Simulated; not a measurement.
Values are calculated unless marked as measured or tabulated.
Dy5+, configuration [Kr] 4d10 4f8 5s2 5p5. Code: a radial shooting solver on a logarithmic mesh with Libxc functionals. Model: non-relativistic Kohn-Sham, LDA (Slater exchange, Perdew-Wang correlation), spin-unpolarised, spherical densities, point nucleus; relativity is left out, which matters for an element this heavy.

Normalised radial functions P(r) = r R(r), r in bohr:

| r | 4s | 4p | 5s |
|---|---|---|---|
| 0.001999 | 0.1377 | 0.0056 | 0.0593 |
| 0.00229 | 0.1546 | 0.0072 | 0.0666 |
| 0.002624 | 0.1731 | 0.0094 | 0.0745 |
| 0.003006 | 0.1931 | 0.0122 | 0.0832 |
| 0.003472 | 0.2158 | 0.0160 | 0.0929 |
| 0.003977 | 0.2385 | 0.0206 | 0.1027 |
| 0.004557 | 0.2621 | 0.0266 | 0.1129 |
| 0.005221 | 0.2861 | 0.0341 | 0.1232 |
| 0.006029 | 0.3111 | 0.0443 | 0.1340 |
| 0.006908 | 0.3334 | 0.0565 | 0.1436 |
| 0.007914 | 0.3532 | 0.0716 | 0.1521 |
| 0.009067 | 0.3690 | 0.0905 | 0.1589 |
| 0.01047 | 0.3790 | 0.1151 | 0.1632 |
| 0.012 | 0.3799 | 0.1434 | 0.1635 |
| 0.01374 | 0.3698 | 0.1774 | 0.1591 |
| 0.01575 | 0.3460 | 0.2174 | 0.1488 |
| 0.01804 | 0.3058 | 0.2636 | 0.1314 |
| 0.02083 | 0.2427 | 0.3190 | 0.1041 |
| 0.02387 | 0.1621 | 0.3762 | 0.0693 |
| 0.02735 | 0.0611 | 0.4360 | 0.0257 |
| 0.03133 | -0.0583 | 0.4949 | -0.0259 |
| 0.03618 | -0.1989 | 0.5506 | -0.0865 |
| 0.04146 | -0.3359 | 0.5894 | -0.1454 |
| 0.0475 | -0.4635 | 0.6059 | -0.2002 |
| 0.05441 | -0.5651 | 0.5903 | -0.2434 |
| 0.06284 | -0.6226 | 0.5276 | -0.2671 |
| 0.072 | -0.6094 | 0.4164 | -0.2600 |
| 0.08249 | -0.5152 | 0.2511 | -0.2175 |
| 0.0945 | -0.3343 | 0.0362 | -0.1374 |
| 0.1091 | -0.0588 | -0.2291 | -0.0165 |
| 0.125 | 0.2510 | -0.4867 | 0.1178 |
| 0.1433 | 0.5600 | -0.7116 | 0.2493 |
| 0.1641 | 0.8059 | -0.8581 | 0.3495 |
| 0.1895 | 0.9255 | -0.8794 | 0.3890 |
| 0.2172 | 0.8527 | -0.7415 | 0.3404 |
| 0.2488 | 0.5818 | -0.4457 | 0.2029 |
| 0.285 | 0.1409 | -0.0214 | -0.0054 |
| 0.3266 | -0.3961 | 0.4689 | -0.2424 |
| 0.3771 | -0.9531 | 0.9660 | -0.4586 |
| 0.4321 | -1.3562 | 1.3253 | -0.5664 |
| 0.495 | -1.5635 | 1.5153 | -0.5365 |
| 0.5672 | -1.5549 | 1.5175 | -0.3596 |
| 0.655 | -1.3509 | 1.3446 | -0.0442 |
| 0.7504 | -1.0518 | 1.0774 | 0.3120 |
| 0.8597 | -0.7320 | 0.7793 | 0.6507 |
| 0.985 | -0.4540 | 0.5074 | 0.9059 |
| 1.138 | -0.2398 | 0.2854 | 1.0389 |
| 1.303 | -0.1145 | 0.1465 | 1.0256 |
| 1.493 | -0.0473 | 0.0659 | 0.9007 |
| 1.711 | -0.0166 | 0.0256 | 0.7080 |
| 1.976 | -0.0045 | 0.0078 | 0.4855 |
| 2.263 | -0.0011 | 0.0021 | 0.3007 |
| 2.593 | -0.0002 | 0.0005 | 0.1635 |
| 2.971 | 0.0000 | 0.0001 | 0.0770 |
| 3.431 | 0.0000 | 0.0000 | 0.0291 |
| 3.931 | 0.0000 | 0.0000 | 0.0096 |
| 4.504 | 0.0000 | 0.0000 | 0.0026 |

4s: eigenvalue -414.64 eV, 3 radial nodes at r = 0.0294, 0.112, 0.296 bohr, <r> = 0.565 bohr, 90 % of the charge inside 0.810 bohr. 4p: eigenvalue -347.58 eV, 2 radial nodes at r = 0.0965, 0.287 bohr, <r> = 0.576 bohr, 90 % of the charge inside 0.837 bohr. 5s: eigenvalue -102.75 eV, 4 radial nodes at r = 0.0293, 0.111, 0.284, 0.667 bohr, <r> = 1.31 bohr, 90 % of the charge inside 1.86 bohr.

The calculation behind this took 0.1 s of wall time on one thread (processor not recorded).
